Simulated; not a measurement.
The same ligand exchange along the group B, Al, Ga, In.

Computed with an electronic-structure code on PBE0-D4/def2-TZVP structures; ΔE is electronic, products minus reactants. CCSD(T)/CBS adds triple-zeta CCSD(T) − MP2 to the extrapolated MP2 energy (def2 sets, frozen cores). This one scheme is used for every species. Functionals use def2-TZVPP. def2 core potentials past Kr. For Ga, In outer-core shells are correlated without core-valence functions, which leaves a few kJ/mol of doubt a bond. Scalar relativity is left out up to krypton. One conformer a species, not always the lowest.

| reaction | B2PLYP (kJ/mol) | ωB97X-V (kJ/mol) |
| --- | --- | --- |
| `COB(N)N` + HCl → `NB(N)Cl` + CH₃OH | 16 | 15 |
| `C[O][Al]([NH2])[NH2]` + HCl → `[NH2][Al]([NH2])[Cl]` + CH₃OH | -40 | -43 |
| `C[O][Ga]([NH2])[NH2]` + HCl → `[NH2][Ga]([NH2])[Cl]` + CH₃OH | -74 | -75 |
| `C[O][In]([NH2])[NH2]` + HCl → `[NH2][In]([NH2])[Cl]` + CH₃OH | -103 | -105 |

(1) Give the CCSD(T)/CBS values in the same order. (Estimate.)

Largest T1 diagnostic: 0.015, for `C[O][In]([NH2])[NH2]`.

## Answers

(1) Computed: 17, -42, -72, -100 kJ/mol.

Wall-clock times of runs on species here (2 to 12 atoms): PBE0-D4/def2-TZVPP single point (10 runs), 0.2 to 12 s each; CCSD(T)/def2-TZVPP single point (10 runs), 0.25 s to 7.4 min each. They ran on 2 to 4 threads of various Arm Neoverse and Intel Xeon processors (where recorded). Some hosts were shared, and the program was a development build.
